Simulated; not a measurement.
A set of 12 reactions (hydrogenolysis), with CCSD(T)/CBS values in kJ/mol:

| reaction | ΔE |
| --- | --- |
| `C[SiH2][SiH2]N` + H₂ → `N[SiH2][SiH3]` + CH₄ | -29.9 |
| `B/C(Br)=C\F` + H₂ → `BC(=C)Br` + H–F | -105.7 |
| `[NH2][GeH]([Br])[Br]` + H₂ → `[Br][GeH2][Br]` + NH₃ | -1.0 |
| `[CH3][GeH]([CH3])[SH]` + H₂ → `[CH3][GeH2][CH3]` + H₂S | 36.4 |
| `CNC(=O)[SiH3]` + H₂ → `CNC=O` + SiH₄ | -36.0 |
| `NC[SiH](O)F` + H₂ → `NC[SiH2]F` + H₂O | 95.6 |
| `B/C(Br)=C\F` + H₂ → `F/C=C/Br` + BH₃ | 22.8 |
| `C[NH][AlH][SiH3]` + H₂ → `[AlH2][SiH3]` + CH₃NH₂ | 86.4 |
| `CC1[NH][AlH][O]1` + H₂ → `C1[NH][AlH][O]1` + CH₄ | -42.5 |
| `C[O][SnH2][SH]` + H₂ → `C[O][SnH3]` + H₂S | 54.9 |
| `[CH3][SnH]([F])[I]` + H₂ → `[CH3][SnH2][I]` + H–F | 43.0 |
| `[CH3][GeH]([CH3])[SH]` + H₂ → `[CH3][GeH2][SH]` + CH₄ | -29.5 |

Gas-phase electronic energies from the program, PBE0-D4/def2-TZVP geometries. CBS: MP2 limit from def2 TZ/QZ plus the TZ coupled-cluster correction, frozen cores. This one scheme is used for every species. Double bonds are as drawn, so ΔE can hold a change between cis and trans. Functionals use def2-TZVPP. B3LYP here is the variant with VWN-RPA as its local correlation; programs differ in this. Elements past krypton have def2 core potentials. For Br, Ge, I, Sn outer-core shells are correlated without core-valence functions, which leaves a few kJ/mol of doubt a bond. Scalar relativity is left out up to krypton. Each species was taken in one conformer, which may not be the lowest.

Give the mean, mean absolute and largest difference (level minus CCSD(T)/CBS, kJ/mol) for: LDA (SPW92), revPBE-D4, r2SCAN-D4, B2PLYP, PBE, revPBE, BLYP, PBE0, B3LYP, r2SCAN0, MP2/def2-TZVPP, CCSD/def2-TZVPP, HF/def2-QZVPP, MP2/CBS(def2). (Best estimate.)

The program gave:
```json
{"level": "LDA (SPW92)", "mean": "4.1", "mean absolute": "8.7", "largest": "30.4"}
{"level": "revPBE-D4", "mean": "7.3", "mean absolute": "7.3", "largest": "24.9"}
{"level": "r2SCAN-D4", "mean": "5.2", "mean absolute": "5.9", "largest": "23.7"}
{"level": "B2PLYP", "mean": "-3.1", "mean absolute": "5.6", "largest": "10.4"}
{"level": "PBE", "mean": "-0.8", "mean absolute": "6.7", "largest": "23.8"}
{"level": "revPBE", "mean": "-3.8", "mean absolute": "8.7", "largest": "21.8"}
{"level": "BLYP", "mean": "-4.4", "mean absolute": "10.6", "largest": "23.2"}
{"level": "PBE0", "mean": "-5.5", "mean absolute": "7.8", "largest": "13.5"}
{"level": "B3LYP", "mean": "-7.2", "mean absolute": "10.6", "largest": "15.6"}
{"level": "r2SCAN0", "mean": "-1.3", "mean absolute": "4.9", "largest": "14.0"}
{"level": "MP2/def2-TZVPP", "mean": "3.4", "mean absolute": "4.3", "largest": "8.3"}
{"level": "CCSD/def2-TZVPP", "mean": "-6.9", "mean absolute": "7.1", "largest": "-15.0"}
{"level": "HF/def2-QZVPP", "mean": "-20.1", "mean absolute": "20.1", "largest": "-32.8"}
{"level": "MP2/CBS(def2)", "mean": "5.6", "mean absolute": "6.3", "largest": "10.8"}
```

The largest T1 diagnostic in the set is 0.016, for `CNC(=O)[SiH3]` (customary mark 0.02).

CCSD(T)/CBS is a level of theory with its own doubt, and the functionals carry their triple-zeta basis error, so these figures describe this set and don't rank the functionals.

Wall times of runs on species here (2 to 13 atoms): revPBE-D4/def2-TZVPP single point (31 runs), 0.1 to 4.3 s each; PBE0-D4/def2-TZVPP single point (31 runs), 0.05 to 7.5 s each; r2SCAN-D4/def2-TZVPP single point (31 runs), 0.2 to 12 s each; PBE0-D4/def2-TZVP relaxation (31 runs), 0.15 to 68 s each; MP2/def2-QZVPP single point (19 runs), 4.9 to 30 s each; PBE0-D4/def2-TZVP vibrational analysis (30 runs), 0.15 s to 4.2 min each. They ran on 2 to 4 threads of various AMD EPYC, Arm Neoverse and Intel Xeon processors (where recorded). Some hosts were shared with other jobs. The program was a development build.
